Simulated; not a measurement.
Polarisabilities and homonuclear dispersion coefficients (atomic units). Method: scalar-relativistic Kohn-Sham, LDA (Slater exchange, Perdew-Wang correlation), spin-polarised, spherical densities, finite nucleus; open shells are filled with parallel spins first (spin-orbit coupling, left out, can overturn this in heavy ions); Fermi nuclear charge, rms radius of each element as measured or else 0.836 A^(1/3) + 0.57 fm; computed with a radial shooting solver on a logarithmic mesh with Libxc functionals. Response by self-consistent Sternheimer equations with the Hartree and adiabatic LDA kernel, the relativistic mass of each level held fixed and spin-orbit coupling left out. For heavy and open-shell atoms this level of theory can miss by tens of per cent. "Uncoupled" leaves out the induced potential. Quadrupole and octupole values are given only where no p, d or f shell is open.

| species | configuration | alpha1 (bohr^3) | alpha1, uncoupled | alpha2 (bohr^5) | alpha3 (bohr^7) | C6 | C8 | recommended alpha1 |
|---|---|---|---|---|---|---|---|---|
| Yb+ | [Xe] 4f14 6s1 | 54.05 | 84.25 | 752.4 | 7772 | 408.4 | 25100 | - |
| Kr+ | [Ar] 3d10 4s2 4p5 | 10.92 | 17.02 | - | - | 67.49 | - | - |
| Tc+ | [Kr] 4d5 5s1 | 32.71 | 52.72 | - | - | 241.6 | - | - |
| O | [He] 2s2 2p4 | 5.999 | 7.157 | - | - | 18.14 | - | 5.3 +/- 0.2 |
| As | [Ar] 3d10 4s2 4p3 | 33.23 | 47.88 | - | - | 282.1 | - | 30 +/- 1 |
| Cu | [Ar] 3d10 4s1 | 39.11 | 59.55 | 391.8 | 5788 | 249.7 | 11490 | 46.5 +/- 0.5 |

Recommended values: Schwerdtfeger and Nagle, table of static dipole polarisabilities (2023 update), measured or computed.

Run times: 6 timed runs behind this took 0.32 to 1.8 s of wall time each (median 1 s), on one thread (processor not recorded).
